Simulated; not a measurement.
A structure relaxed at PBE-D4/def2-SVP, charge 0, singlet:

```xyz
71

C    -2.240    0.212    1.141
C    -1.360    2.113   -0.224
C    -1.457    2.319    2.290
C    -0.096    0.204    2.513
C     0.784    2.106    1.147
C    -2.131    0.017   -1.350
C    -3.014   -1.912    0.018
C    -0.882   -1.928    1.368
C    -0.773   -2.123   -1.123
C    -1.238    1.926   -2.738
C     0.894    1.908   -1.387
C     0.123   -0.188   -2.513
C     0.000    0.000    0.000
C     2.119    0.003    1.369
C     1.334   -2.130    0.224
C     2.229   -0.195   -1.165
C     1.238   -1.926    2.738
C     3.014    1.912   -0.018
C     1.457   -2.319   -2.289
C    -2.150    1.747    1.047
C    -2.935   -0.385   -0.098
C    -2.040    1.549   -1.487
C    -0.817   -0.384    1.275
C     0.081    1.555   -0.118
C    -0.041    1.740    2.396
C     1.317   -0.399    2.622
C     2.212    1.535    1.233
C    -0.706   -0.582   -1.266
C    -1.598   -2.490    0.125
C     0.544   -2.497    1.496
C     0.655   -2.695   -1.038
C     0.178    1.347   -2.631
C     2.321    1.340   -1.260
C     1.536   -0.792   -2.405
C     1.442   -0.589    0.109
H    -2.818   -0.065    2.053
H    -1.296    3.223   -0.308
H    -2.041    2.069    3.201
H    -1.412    3.427    2.226
H    -0.683   -0.072    3.419
H     0.839    3.216    1.058
H    -2.630   -0.401   -2.254
H    -3.611   -2.196    0.911
H    -3.534   -2.335   -0.868
H    -1.465   -2.196    2.279
H    -1.278   -2.532   -2.029
H    -1.191    3.032   -2.844
H    -1.743    1.534   -3.648
H     0.949    3.019   -1.467
H    -0.386   -0.606   -3.413
H     3.147   -0.421    1.442
H     2.365   -2.545    0.302
H     3.257   -0.618   -1.082
H     0.676   -2.211    3.654
H     2.258   -2.355    2.837
H     3.096    3.017   -0.101
H     4.050    1.514    0.058
H     0.974   -2.746   -3.195
H     2.479   -2.751   -2.232
H    -3.179    2.163    0.962
H    -3.959    0.043   -0.176
H    -3.069    1.966   -1.557
H     0.469    2.150    3.296
H     1.819    0.023    3.521
H     2.709    1.946    2.140
H    -1.647   -3.599    0.209
H     0.483   -3.606    1.572
H     0.593   -3.803   -0.947
H     0.767    1.617   -3.536
H     2.897    1.609   -2.173
H     2.117   -0.510   -3.312
```

(1) Give its formula and point group.

(2) Summarise the bond lengths by kind (pairs closer than 1.2 times the sum of covalent radii, bridged metal pairs left out).

Answers

(1) C₃₅H₃₆, a nanocrystal cut from cubic diamond. Point group Td (tolerance 0.1 Å).

(2) 52 × C–C 1.53 to 1.56 Å; 36 × C–H 1.11 Å.

Single mean-field runs in def2-SVP are fitted with def2-universal-jkfit.

Run time: the PBE-D4/def2-SVP relaxation behind this (71 atoms in its input) took 46 s of wall time on one NVIDIA H100 GPU, with 2 threads of AMD EPYC 7R13. Launch command: `dft run in.yaml --threads 2 --pin off --events-out ev --progress --plain --max-ram 32768MiB --backend cuda --devices 0, --max-vram 18GiB`. The host and GPU were shared, and the program was a development build.
